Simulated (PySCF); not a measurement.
## Static response to an electric field

Species: C6H5O2P.
Structure used (GFN2-xTB), in Å, numbered top down from 1:
```
atom  x, y, z in Å
C1    -2.3507   -1.1092    0.3914
C2    -1.4827   -0.1283    0.1638
C3    -0.0606   -0.3460    0.0504
P4     0.7541   -1.9244    0.1897
C5     2.2262   -1.0872   -0.0772
O6     2.1454    0.2263   -0.2539
C7     0.8695    0.6577   -0.1850
C8     0.6716    2.0820   -0.3651
O9    -0.3834    2.6691   -0.3403
H10   -2.0228   -2.1321    0.5040
H11   -3.4073   -0.9243    0.4720
H12   -1.8093    0.8958    0.0514
H13    3.2226   -1.4940   -0.1210
H14    1.6267    2.6141   -0.5371
```

Level: PBE0/def2-SVPD (PySCF), static field, nuclei fixed, core orbitals frozen in the response. The polarisability tensor in these axes (au):

```
x   127.00   4.53  -7.51
y     4.53 128.47 -10.19
z    -7.51 -10.19  61.53
```

Give the principal values, the mean and the anisotropy Δα = √{½[(α1 − α2)² + (α2 − α3)² + (α1 − α3)²]}.

Principal values 59.33, 123.15 and 134.51 au; mean 105.67 au = 15.66 Å³ = 17.42 × 10⁻⁴⁰ C²·m²/J; Δα = 70.19 au (66 % of the mean).

What is the dipole moment, and where does it point?

(1.54, -1.84, 0.10) D, 2.41 D in size, pointing from the negative to the positive side. Measured along this direction, the outermost atoms are O9 at the negative end and H13 at the positive end.

Find the Langevin capture rate constant for NH4+ (18.034 u) meeting this molecule (140.003 u), k = 2.342 × 10⁻⁹ cm³/s × √(α in Å³ / reduced mass in u).

The reduced mass is 15.98 u, so k = 2.32 × 10⁻⁹ cm³/s. The formula leaves out the permanent dipole, which adds to the capture rate.

Estimate the molar refractivity from the static electronic polarisability.

Lorentz–Lorenz: R = (4π/3)N_A α = 2.5225 cm³/(mol·Å³) × 15.66 Å³ = 39.5 cm³/mol, in the limit of long wavelengths.

What would n − 1 = 2πNα be for an ideal gas of these molecules at 400 K and 1 atm, electronic part alone?

N = p/kT = 1.8347 × 10¹⁹ cm⁻³, so n − 1 = 2π × N × 15.66 × 10⁻²⁴ cm³ = 1805 × 10⁻⁶ at long wavelengths, for an ideal gas.

What are the principal values of the traceless quadrupole moment, Θ = ½Σq(3rr − r²1), about the centre of nuclear charge?

-10.13, -2.37, 12.50 D·Å. The values depend on the origin, since the dipole doesn't vanish. The electronic extent ⟨r²⟩ about the same centre is 1316 bohr², a root-mean-square distance of 2.26 Å for the 72 electrons.

One conformer (not necessarily the lowest) at the GFN2-xTB geometry, without solvent, vibrations or thermal averaging.

These values come from a run that also computed excited states. On one thread, Arm Neoverse V1 (aarch64), no GPU, on a shared host, this took 47 s wall and 0.88 GiB of memory at its peak.
